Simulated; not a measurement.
Reactions of `C=[CH][SnH2][Br]`.

Isolated molecules relaxed with PBE0-D4/def2-TZVP; ΔE leaves out vibrations. CBS: MP2 limit from def2 TZ/QZ plus the TZ coupled-cluster correction, frozen cores. This one scheme is used for every species, atoms too. Functionals use def2-TZVPP. B3LYP here is the variant with VWN-RPA as its local correlation; programs differ in this. No spin–orbit coupling; open shells (•) take unrestricted orbitals. Spin–orbit coupling would lower the free atoms: clearly for Br. def2 core potentials past Kr. Bonds to Br, Sn are less sure, by a few kJ/mol each and by 10 to 20 or more in all where they break to atoms, as the def2 sets lack core-valence functions. Scalar relativity is left out up to krypton. Each species was taken in one conformer, which may not be the lowest.

```csv
reaction,PBE-D4 (eV),B3LYP-D4 (eV),CCSD/CBS(def2) (eV),CCSD(T)/CBS(def2) (eV)
`C=[CH][SnH2][Br]` → Br• + `C=[CH][SnH2]`•,3.69,3.56,3.83,3.93
`C=[CH][SnH2][Br]` + NH₃ → `[NH2][SnH2][Br]` + ethylene,-0.04,-0.08,-0.06,-0.04
`C=[CH][SnH2][Br]` + `NB[SiH2]Cl` → `[Cl][SnH2][Br]` + `C=C[SiH2]BN`,-0.07,-0.07,-0.01,0.00
`C=[CH][SnH2][Br]` + CH₃OH → `C[O][SnH2][Br]` + ethylene,-0.35,-0.40,-0.36,-0.36
`C=[CH][SnH2][Br]` + `O[Si](F)(Cl)Br` → `C=[CH][SnH2][F]` + `O[Si](Cl)(Br)Br`,0.99,1.10,1.18,1.15
`C=[CH][SnH2][Br]` + `NCC1CO1` → `[NH2][SnH2][Br]` + `C=CCC1CO1`,-0.51,-0.53,-0.54,-0.53
`C=[CH][SnH2][Br]` + `O=NBr` → `[Br][SnH2][Br]` + `C=CN=O`,-0.89,-1.13,-1.46,-1.28
`C=[CH][SnH2][Br]` + CH₄ → `C=[CH][SnH2][CH3]` + HBr,1.39,1.45,1.42,1.40
```

Largest T1 diagnostic: 0.023, for `C=[CH][SnH2]`•.

Wall-clock times of runs on species here (2 to 14 atoms): PBE-D4/def2-TZVPP single point (21 runs), 0.3 to 4.4 s each; B3LYP-D4/def2-TZVPP single point (21 runs), 0.4 to 9 s each; PBE0-D4/def2-TZVP relaxation (21 runs), 0.85 to 94 s each; CCSD(T)/def2-TZVPP single point (21 runs), 0.55 s to 7.4 min each. They ran on 2 to 4 threads of various AMD EPYC, Arm Neoverse and Intel Xeon processors (where recorded). Some hosts were shared, and the program was a development build.
